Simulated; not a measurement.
The structure below was handed to an optimiser as a first guess. ZnF2 (intended: SMILES [F][Zn][F]), positions of Zn1 and F2 exchanged.

```xyz
3

Zn    -0.4428     1.0713    -0.9145
F      0.5667     0.0258    -0.0664
F     -0.1240    -1.0970     0.9809
```
Charge 0, spin multiplicity 1.

### Question
What does the optimisation end at, by PBE-D3(BJ)/def2-TZVP, restricted?

### Answer
After 8 energy evaluations the energy has fallen by 19.3 kcal/mol and it ends as a unit of FZn + F held by a long F2···F3 bond of 1.84 Å. The end point (C∞v): minimum.

Final geometry:
```xyz
3

Zn    -0.1852     1.3791    -1.2069
F     -0.0005    -0.0022     0.0020
F      0.1857    -1.3768     1.2048
```

Another start of this set ends 111.0 kcal/mol lower at this level (the intended structure, SMILES [F][Zn][F]; D∞h). Bonds are judged by distance (1.2 times the sum of covalent radii, 1.32 for bridging hydrogen, 1.5 where pieces are held stiffly; atoms across a flat four-ring of two O, N, S or halogen bridges, and doubly bridged s-block atoms, are not joined).
